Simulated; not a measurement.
The numbers below are computed, except where a source is named.
Rg, configuration [Rn] 5f14 6d10 7s1 (a chosen configuration; the ground configuration is not known).

Code: a radial shooting solver on a logarithmic mesh with Libxc functionals. Model: scalar-relativistic Kohn-Sham, XLYP, spin-polarised, spherical densities, finite nucleus; open shells are filled with parallel spins first (spin-orbit coupling, left out, can overturn this in heavy ions); Fermi nuclear charge, rms radius 6.05 fm (estimated from 0.836 A^(1/3) + 0.57 fm).

Energy parts (Ry):
| part | energy |
|---|---|
| total | -91569.4623 |
| kinetic | 120226.1422 |
| electron-nucleus | -243190.4708 |
| Hartree | 32743.6839 |
| exchange-correlation | -1348.8176 |

Orbitals (lengths in bohr, moments of r in powers of bohr; r(90%) holds 90 % of the orbital's charge):
\begin{tabular}{lrrrrrr}
orbital & occ. & eigenvalue (Ry) & <r^2> & <r> & <r^4> & r(90%) \\ \hline
1s up & 1 & -13781.26 & 0.0001452 & 0.009981 & 6.594e-08 & 0.0190 \\
1s down & 1 & -13781.26 & 0.0001452 & 0.009981 & 6.594e-08 & 0.0190 \\
2s up & 1 & -2792.381 & 0.002113 & 0.04190 & 8.076e-06 & 0.0663 \\
2s down & 1 & -2792.380 & 0.002113 & 0.04190 & 8.076e-06 & 0.0663 \\
2p up & 3 & -2112.058 & 0.002181 & 0.04205 & 9.640e-06 & 0.0692 \\
2p down & 3 & -2112.058 & 0.002181 & 0.04205 & 9.640e-06 & 0.0692 \\
3s up & 1 & -745.9353 & 0.01374 & 0.1093 & 0.0002873 & 0.161 \\
3s down & 1 & -745.9347 & 0.01374 & 0.1093 & 0.0002873 & 0.161 \\
3p up & 3 & -564.1878 & 0.01639 & 0.1187 & 0.0004211 & 0.178 \\
3p down & 3 & -564.1872 & 0.01639 & 0.1187 & 0.0004211 & 0.178 \\
3d up & 5 & -451.5574 & 0.01399 & 0.1095 & 0.0003393 & 0.169 \\
3d down & 5 & -451.5569 & 0.01399 & 0.1095 & 0.0003393 & 0.169 \\
4s up & 1 & -211.3917 & 0.06143 & 0.2332 & 0.005374 & 0.333 \\
4s down & 1 & -211.3909 & 0.06143 & 0.2332 & 0.005374 & 0.333 \\
4p up & 3 & -152.5653 & 0.07744 & 0.2612 & 0.008657 & 0.376 \\
4p down & 3 & -152.5644 & 0.07744 & 0.2612 & 0.008656 & 0.376 \\
4d up & 5 & -109.7049 & 0.08356 & 0.2697 & 0.01054 & 0.397 \\
4d down & 5 & -109.7040 & 0.08356 & 0.2697 & 0.01054 & 0.397 \\
4f up & 7 & -69.60135 & 0.07577 & 0.2564 & 0.009657 & 0.390 \\
4f down & 7 & -69.60046 & 0.07576 & 0.2564 & 0.009657 & 0.390 \\
5s up & 1 & -53.85991 & 0.2379 & 0.4613 & 0.07845 & 0.648 \\
5s down & 1 & -53.85883 & 0.2379 & 0.4613 & 0.07845 & 0.648 \\
5p up & 3 & -34.34571 & 0.3188 & 0.5331 & 0.1429 & 0.754 \\
5p down & 3 & -34.34441 & 0.3188 & 0.5331 & 0.1429 & 0.754 \\
5d up & 5 & -18.82873 & 0.4113 & 0.6027 & 0.2479 & 0.868 \\
5d down & 5 & -18.82685 & 0.4112 & 0.6026 & 0.2479 & 0.868 \\
5f up & 7 & -4.62863 & 0.6215 & 0.7301 & 0.6570 & 1.10 \\
5f down & 7 & -4.62627 & 0.6212 & 0.7300 & 0.6558 & 1.10 \\
6s up & 1 & -9.24621 & 1.007 & 0.9507 & 1.426 & 1.34 \\
6s down & 1 & -9.24374 & 1.007 & 0.9506 & 1.425 & 1.34 \\
6p up & 3 & -4.12055 & 1.613 & 1.199 & 3.822 & 1.72 \\
6p down & 3 & -4.11484 & 1.608 & 1.197 & 3.792 & 1.71 \\
6d up & 5 & -0.47185 & 4.167 & 1.872 & 34.13 & 2.91 \\
6d down & 5 & -0.44753 & 4.143 & 1.864 & 34.24 & 2.90 \\
7s up & 1 & -0.62561 & 7.611 & 2.583 & 93.90 & 3.83 \\
7s down & 0 & -0.58911 & 7.759 & 2.604 & 99.02 & 3.88 \\
\end{tabular}

The highest occupied level is 6d down at -6.089 eV. The configuration is held as typed, so some empty levels lie below it. The electron density at the nucleus is 3.699e+07 e/bohr^3 (large components only). The density falls to 0.001 e/bohr^3 at r = 4.38 bohr. Spin moment in Bohr magnetons: 1. The spin density at the nucleus is 1416 e/bohr^3 (1s 4, 2s 1, 3s 0, 4s -0, 5s 1, 6s 1, 7s 1409).

Cost: the calculation behind this took 0.52 s of wall time on one thread (processor not recorded).
